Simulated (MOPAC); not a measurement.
MOPAC input (AM1):

```
AM1 FORCE THERMO(298,298) PRECISE LET UHF MS=0.5 GEO-OK AUX(PRECISION=9) THREADS=1
BO

B     0.00000000 1    0.00000000 1   -0.72291351 1
O     0.00000000 1   -0.00000000 1    0.44550695 1
```

Output (the total entropy leaves out the doublet's spin degeneracy, R ln 2; the rotational enthalpy of this linear molecule is RT, not the (3/2)RT of MOPAC's general note):

```
 *******************************************************************************
 **                                                                           **
 **                              MOPAC v23.2.5                                **
 **                                                                           **
 *******************************************************************************
 ** MOPAC's Digital Object Identifier: https://doi.org/10.5281/zenodo.6511958 **
 **                                                                           **
 ** Please cite the open-source release paper for use of this MOPAC version:  **
 ** J. E. Moussa and J. J. P. Stewart (2026)                                  **
 ** MOPAC: An open-source semiempirical molecular orbital program             **
 ** J. Open Source Softw., 11(119), 8025, https://doi.org/10.21105/joss.08025 **
 *******************************************************************************

                              AM1 CALCULATION RESULTS

 *******************************************************************************
 *  AM1        - The AM1 Hamiltonian to be used
 *  GEO-OK     - OVERRIDE INTERATOMIC DISTANCE AND OTHER SAFETY CHECKS
 *  UHF        - UNRESTRICTED HARTREE-FOCK CALCULATION
 *  MS=        - IN MECI, MAGNETIC COMPONENT OF SPIN =  0.5
 *  LET        - OVERRIDE SOME SAFETY CHECKS
 *  PRECISE    - TIGHTER CRITERIA TO BE USED
 *  FORCE      - FORCE CALCULATION SPECIFIED
 *  AUX        - OUTPUT AUXILIARY INFORMATION
 *  THERMO     - THERMODYNAMIC QUANTITIES TO BE CALCULATED
 *******************************************************************************
AM1 FORCE THERMO(298,298) PRECISE LET UHF MS=0.5 GEO-OK AUX(PRECISION=9) THREADS=1
 BO

   ATOM   CHEMICAL          X               Y               Z
  NUMBER   SYMBOL      (ANGSTROMS)     (ANGSTROMS)     (ANGSTROMS)

     1       B          0.00000000  *   0.00000000  *  -0.72291351  *
     2       O          0.00000000  *  -0.00000000  *   0.44550695  *

          CARTESIAN COORDINATES

    NO.       ATOM           X           Y           Z

     1         B          0.0000      0.0000     -0.7229
     2         O          0.0000     -0.0000      0.4455

  B: (AM1): M.J.S. DEWAR ET AL, ORGANOMETALLICS, 7, 513-521 (1988)
  O: (AM1): M.J.S. DEWAR ET AL, J. AM. CHEM. SOC. 107 3902-3909 (1985)

           Empirical Formula: O B  =     2 atoms

      MOLECULAR POINT GROUP   :   C*v

          UHF CALCULATION, NO. OF ALPHA ELECTRONS =    5
                           NO. OF BETA  ELECTRONS =    4

          HEAT OF FORMATION =      -0.492390 KCALS/MOLE

          CARTESIAN COORDINATE DERIVATIVES

   NUMBER  ATOM         X            Y            Z

     1       B     -0.006433     0.000000     0.000000
     2       O      0.006433     0.000000     0.000000

 DIPOLE           X         Y         Z       TOTAL
 POINT-CHG.    -1.307     0.000     0.000     1.307
 HYBRID        -0.378     0.000    -0.000     0.378
 SUM           -1.685     0.000     0.000     1.685

          GRADIENT NORM =   0.00910

          MOLECULAR WEIGHT =   26.81

          ROTATIONAL CONSTANTS IN CM(-1)

          A =    0.00000000   B =    1.91406153   C =    1.91406153

           PRINCIPAL MOMENTS OF INERTIA IN UNITS OF 10**(-40)*GRAM-CM**2

          A =        0.0000   B =       14.6248   C =       14.6248

          ORIENTATION OF MOLECULE IN FORCE CALCULATION

    NO.       ATOM         X         Y         Z

     1          B      -0.6973    0.0000    0.0000
     2          O       0.4711    0.0000   -0.0000

    FIRST DERIVATIVES WILL BE USED IN THE CALCULATION OF SECOND DERIVATIVES

    FOR POINT-GROUP C*v  THERE ARE  84 UNIQUE SYMMETRY FUNCTIONS.

(To convert to Hartree/Bohr^2, multiply by (10^(-21) x N x a0^2)/(4.184 x 627.51) =  0.0642)

           FORCE MATRIX IN MILLIDYNES/ANGSTROM

                  B  1       O  2
 ------------------------------
     B    1  16.413513
     O    2  16.413508  16.413502

          HEAT OF FORMATION =      -0.492390 KCALS/MOLE

          ZERO POINT ENERGY       2.971 KCAL/MOL

           NORMAL COORDINATE ANALYSIS (Total motion = 1 Angstrom)

   Root No.       1

                 1 Sig

                2078.0

           1    0.5968
           2   -0.0000
           3   -0.0000
           4   -0.4032
           5    0.0000
           6    0.0000

           MASS-WEIGHTED COORDINATE ANALYSIS (NORMAL COORDINATES)

   Root No.       1

                 1 Sig

                2078.0

           1    0.7725
           2   -0.0000
           3   -0.0000
           4   -0.6350
           5    0.0000
           6    0.0000

          DESCRIPTION OF VIBRATIONS

 VIBRATION          1    1Sig        ATOM PAIR     ENERGY CONTRIBUTION    RADIAL
 FREQUENCY          2078.04         B 1 -- O 2        +100.0% (100.0%)    100.0%
 TRANSITION DIPOLE   3.9092
 TRAVEL (Ang.)       0.0709
 REDUCED MASS        6.4512
 EFFECTIVE MASS     12.7804
 FORCE CONSTANT     16.4135

      SYMMETRY NUMBER FOR POINT-GROUP C*v =  1

          SYSTEM IS A GROUND STATE

 BO

          MOLECULE IS LINEAR

          THERE ARE  1 GENUINE VIBRATIONS IN THIS SYSTEM
          THIS THERMODYNAMICS CALCULATION IS LIMITED TO
          MOLECULES WHICH HAVE NO INTERNAL ROTATIONS

                    CALCULATED THERMODYNAMIC PROPERTIES
                                          *
   TEMP. (K)   PARTITION FUNCTION   H.O.F.    ENTHALPY  HEAT CAPACITY ENTROPY
                                   KCAL/MOL   CAL/MOLE    CAL/K/MOL  CAL/K/MOL

 298.00  VIB.     0.1000D+01                     0.2610     0.0088     0.0010
         ROT.     0.1082D+03                   592.1869     1.9872    11.2954
         INT.     0.1082D+03                   592.4479     1.9960    11.2964
         TRA.     0.1342D+27                  1480.4672     4.9680    35.7918
         TOT.                       -0.492    2072.9150     6.9640    47.0881

   *: NOTE: HEATS OF FORMATION ARE RELATIVE TO THE
            ELEMENTS IN THEIR STANDARD STATE AT 298K
              (=  Standard Enthalpy of Formation).

            Hvib:  Zero-point energy is not included.
                   frequencies of less than zero cm-1 are not included.
            Hrot = (3/2)RT
            Htra = (3/2)RT + pV = (5/2)RT

            Heat capacity is Cp, not Cv

          For more information, see: HTTP://OpenMOPAC.net/Manual/thermochemistry.html

           FORCE CONSTANT IN CARTESIAN COORDINATES (Millidynes/A)

    ATOM   CHEMICAL       X               Y               Z
   NUMBER   SYMBOL  FORCE CONSTANT  FORCE CONSTANT  FORCE CONSTANT

      1       B       16.413508        0.000454        0.000454
      2       O       16.413508        0.000454        0.000454

 **********************
 *                    *
 * JOB ENDED NORMALLY *
 *                    *
 **********************

 == MOPAC DONE ==
```
